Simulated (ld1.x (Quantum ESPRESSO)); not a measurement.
## Cutoff test, oxygen (O), PAW

| Property | Result |
| --- | --- |
| Element | O |
| Generator | ld1.x (Quantum ESPRESSO) 7.5 |
| Type | PAW |
| Functional | PBEsol |
| Relativity | scalar-relativistic |
| Frozen core | [He] |
| Valence charge | 6 |
| Reference configuration | 2s2 2p4 |
| Partial waves | 2s (bound): rcut 0.65, rcutus 0.80 bohr; 2s channel at -0.15 Ry: rcut 0.65, rcutus 0.80 bohr; 2p (bound): rcut 1.55, rcutus 2.20 bohr; 2p channel at 1 Ry: rcut 1.55, rcutus 2.20 bohr; 3d channel at 0.1 Ry: rcut 1.40, rcutus 1.90 bohr |
| Local potential | all-electron potential smoothed inside 1.40 bohr (lloc = -1) |
| Core correction | a·sin(br)/r model core, default radius (core density twice the valence density) |
| Augmentation charge | BESSEL, radius 0.60 bohr |

The pseudo-atom Hamiltonian at the reference potential is diagonalised in spherical Bessel functions j_l(qr) that vanish at 20 bohr, with q² up to the cutoff. All-electron valence levels (Ry): 2s -1.7499, 2p -0.6596.

How do the lowest levels (Ry) of each channel move with the cutoff, and are there ghosts?

| cutoff (Ry) | s #1 | s #2 | p #1 | d #1 | f #1 | Σ f·Δε (mRy) |
| --- | --- | --- | --- | --- | --- | --- |
| 8 | -1.6784 | -0.0059 | -0.6361 | 0.0794 | 0.1207 | 237.0 |
| 15 | -1.7220 | -0.0071 | -0.6592 | 0.0794 | 0.1207 | 57.6 |
| 25 | -1.7262 | -0.0072 | -0.6595 | 0.0794 | 0.1207 | 47.8 |
| 45 | -1.7456 | -0.0076 | -0.6596 | 0.0794 | 0.1207 | 8.6 |
| 60 | -1.7493 | -0.0077 | -0.6596 | 0.0794 | 0.1207 | 1.2 |
| 90 | -1.7496 | -0.0078 | -0.6596 | 0.0794 | 0.1207 | 0.6 |
| 400 | -1.7499 | -0.0078 | -0.6596 | 0.0794 | 0.1207 | 0.0 |

Result: no extra level below or beside the all-electron valence levels (s, p, d, f tested); 10 mRy is reached at 45 Ry and 1 mRy at 70 Ry.

Test run stopped at test 2 of 7 (negative rho).

Timing: the run behind this took 0.66 s (wall time) on one thread (processor not recorded).
